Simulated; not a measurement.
Results of a calculation; reference values are marked as such.
The xenon ion Xe+, configuration [Kr] 4d10 5s2 5p5. Level of theory: scalar-relativistic Kohn-Sham, exchange-only PBE, spin-unpolarised, spherical densities, finite nucleus; Fermi nuclear charge, rms radius 4.7859 fm (a radial shooting solver on a logarithmic mesh with Libxc functionals).

Local quantities along the radius. ELF = 1/(1 + alpha^2) is the electron localisation function; alpha = (tau - tau_W)/tau_unif compares the Pauli kinetic energy density with that of the uniform gas; s = |grad rho|/(2 (3 pi^2)^(1/3) rho^(4/3)) is the reduced gradient. tau is taken from the large components.

r (bohr)    ELF    alpha       s
0.00127   0.999  0.02363  0.7073
0.001721  0.999  0.02433  0.6279
0.002352  0.999  0.02604  0.5722
0.003213  0.999  0.02920  0.5377
0.004354  0.999  0.03456  0.5218
0.005949  0.998  0.04423  0.5225
0.008127  0.996  0.06233  0.5410
0.01101   0.990  0.09802  0.5784
0.01505   0.968   0.1812  0.6377
0.02056   0.866   0.3927  0.7063
0.02786   0.564   0.8801  0.7165
0.03806   0.324    1.446  0.5322
0.052     0.450    1.105  0.3028
0.07047   0.709   0.6409  0.3163
0.09627   0.712   0.6363  0.4595
0.1315    0.395    1.237  0.4875
0.1782    0.407    1.207  0.2386
0.2435    0.731   0.6066  0.3068
0.3327    0.653   0.7288  0.6087
0.4509    0.193    2.043  0.5213
0.616     0.633   0.7614  0.2074
0.8415    0.735   0.6000  0.5134
1.14      0.371    1.301  0.7766
1.558     0.368    1.310  0.5734
2.129     0.763   0.5569  0.7328
2.885     0.696   0.6613   1.364
3.941     0.270    1.645   2.948
5.384     0.019    7.137   8.441
7.297     0.000    62.91   34.57

On this mesh the ELF has minima near r = 0.038, 0.15, 0.45, 1.3 bohr, which separate the shells, and maxima near 0.0011 (1.00), 0.083 (0.75), 0.28 (0.76), 0.72 (0.76), 2.5 (0.78).

Self-consistent cycle (total energy in hartree, residual of the potential): 1: -7442.866153, 4e+00; 2: -7443.482954, 2e+00; 3: -7443.692489, 4e-01; 4: -7443.706373, 3e-02; 5: -7443.706598, 7e-03; 6: -7443.706860, 2e-03; 7: -7443.706826, 7e-04; 8: -7443.706825, 2e-04; 9: -7443.706826, 7e-05; 10: -7443.706826, 3e-05; 11: -7443.706826, 1e-06; 12: -7443.706826, 2e-08; 13: -7443.706826, 3e-09.

Run time: the run behind this needed 0.11 s on one thread of Arm Neoverse V2. The host was shared with other jobs, which can slow a run.
